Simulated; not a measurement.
A geometry relaxed with PBE0-D3(BJ)/def2-TZVP, charge 0, multiplicity 3:

```xyz
4

O     -0.8694    -0.2215     0.3445
Si     0.6053     0.5258     0.2952
H     -1.4728    -0.0250    -0.3755
H      1.7369    -0.2793    -0.2642
```

Write the SMILES and the bond lengths and angles.

`O[SiH]`
Bonds (Å): O1–Si2 1.654, O1–H3 0.960, Si2–H4 1.497. Angles (°): Si2–O1–H3 116.5, O1–Si2–H4 116.2.
